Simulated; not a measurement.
A set of 12 reactions (ligand exchange), with CCSD(T)/CBS values in kJ/mol:

```
                                                                      reaction      ΔE
          `F[Si](F)(F)[SiH3]` + `CN[SiH3]` → `CN([SiH3])[SiH3]` + `F[SiH](F)F`   -65.4
                           `BB1OC1F` + `CN[SiH2]N` → `BN(C)[SiH2]N` + `FC1BO1`  -145.4
                                   `CB(C)C=O` + `C=C=N` → `C=C=NB(C)C` + `C=O`  -115.3
`N/C(O)=N\[SiH3]` + `[OH][Mg][O][SiH3]` → `[SiH3][O][Mg][O][SiH3]` + `N=C(N)O`   -59.3
                           `NC[SiH2]S[SiH3]` + NH₃ → `N[SiH2]S[SiH3]` + CH₃NH₂   -61.5
                  `F[Si](F)(Cl)O[SiH3]` + CH₃SH → `CS[Si](F)(F)Cl` + `O[SiH3]`    72.9
                        `NB(S)[SiH2][SiH3]` + HBr → `NB(S)Br` + `[SiH3][SiH3]`   -83.1
                `[CH3][In]([NH2])[CH2]F` + HCl → `[CH3][In]([NH2])[Cl]` + `CF`  -171.1
                               `N[SiH]([SiH3])Cl` + H₂S → `N[SiH](S)Cl` + SiH₄   -69.5
          `N[SiH](F)Cl` + `[NH2][GeH2][OH]` → `[NH2][GeH2][O][SiH](N)Cl` + H–F     6.4
      `N/C(Cl)=[CH]/[AlH2]` + `C1N[SiH2]1` → `[AlH2][N]1C[SiH2]1` + `C=C(N)Cl`   -88.7
                                       `B[SiH](F)Cl` + HI → `BI` + `F[SiH2]Cl`   -99.8
```

Gas-phase electronic energies from the program, PBE0-D4/def2-TZVP geometries. CCSD(T)/CBS is the MP2 limit (def2-TZVPP, def2-QZVPP) plus CCSD(T) − MP2 in def2-TZVPP, frozen cores. This one scheme is used for every species. Double bonds are as drawn, so ΔE can hold a change between cis and trans. Functionals use def2-TZVPP. B3LYP here is the variant with VWN-RPA as its local correlation; programs differ in this. Elements past krypton have def2 core potentials. For Br, Ge, I, In, Mg outer-core shells are correlated without core-valence functions, which leaves a few kJ/mol of doubt a bond. Scalar relativity is left out up to krypton. Each species was taken in one conformer, which may not be the lowest.

(1) Give the mean, mean absolute and largest difference (level minus CCSD(T)/CBS, kJ/mol) for: PBE-D4, r2SCAN-D4, PBE0-D4, B3LYP-D4, ωB97M-V, B2PLYP, r2SCAN, PBE0, HF/def2-TZVPP, MP2/def2-TZVPP, HF/def2-QZVPP, MP2/def2-QZVPP, HF/CBS(def2), CCSD/CBS(def2). (An estimate is asked.)

The largest T1 diagnostic in the set is 0.016, for `BB1OC1F` (customary mark 0.02).

CCSD(T)/CBS is a level of theory with its own doubt, and the functionals carry their triple-zeta basis error, so these figures describe this set and don't rank the functionals.

## Answers

(1) The program gave:
```tsv
level	mean	mean absolute	largest
PBE-D4	7.9	11.5	25.0
r2SCAN-D4	3.2	4.9	10.4
PBE0-D4	5.1	7.2	17.3
B3LYP-D4	2.7	3.6	8.9
ωB97M-V	1.5	3.2	8.4
B2PLYP	0.3	3.3	10.5
r2SCAN	3.3	5.0	11.6
PBE0	5.6	7.3	20.7
HF/def2-TZVPP	-2.8	13.1	29.6
MP2/def2-TZVPP	-4.9	5.8	-12.1
HF/def2-QZVPP	-2.8	13.9	32.8
MP2/def2-QZVPP	-5.2	5.9	-11.7
HF/CBS(def2)	-2.8	14.0	33.2
CCSD/CBS(def2)	0.3	2.5	5.7
```

Wall times of runs on species here (2 to 14 atoms): PBE-D4/def2-TZVPP single point (48 runs), 0.2 to 12 s each on 2 to 4 threads, plus one NVIDIA H100 GPU for 2 of the runs; B3LYP-D4/def2-TZVPP single point (48 runs), 0.25 to 17 s each on 2 to 4 threads, plus one NVIDIA H100 GPU for 2 of the runs; B97M-V/def2-TZVPP single point (38 runs), 0.45 to 18 s each on 2 to 4 threads; CCSD(T)/def2-QZVPP single point (14 runs), 0.75 to 54 s each on 2 to 4 threads, plus one NVIDIA H100 GPU for 2 of the runs; PBE0-D4/def2-TZVP relaxation (48 runs), 0.6 s to 3.5 min each on 2 to 4 threads, plus one NVIDIA H100 GPU for 2 of the runs; PBE0-D4/def2-TZVP vibrational analysis (38 runs), 1.2 s to 4.7 min each on 2 to 4 threads. They ran on various AMD EPYC, Arm Neoverse and Intel Xeon processors (where recorded). Some hosts and some GPUs were shared with other jobs. The program was a development build.
